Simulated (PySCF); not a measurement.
Br$_{3}$Ge, charge +1, singlet, geometry from GFN2-xTB (a state made from the parent by changing its charge).

PySCF was given this input:
```python
from pyscf import gto, scf, dft

mol = gto.Mole()
mol.atom = '''
    Br    2.153815   -0.766569    0.034889
    Ge    0.000000    0.000000    0.000000
    Br   -1.741042   -1.482068   -0.003046
    Br   -0.412773    2.248637   -0.031842
'''
mol.basis = 'sto-3g'
mol.charge = 1
mol.spin = 0
mol.verbose = 3
mol.build()

mf = dft.RKS(mol)
mf.xc = 'blyp'
mf.kernel()
```

Problem. What does this run give for the total energy, HOMO energy, Mulliken (on the basis functions themselves) charges in atom order?

Solution. 
```json
{
  "total_energy": "-263691.7628 eV",
  "HOMO energy": "-10.08 eV",
  "Mulliken (on the basis functions themselves) charges in atom order": "Br1 0.18, Ge2 0.47, Br3 0.18, Br4 0.18"
}
```
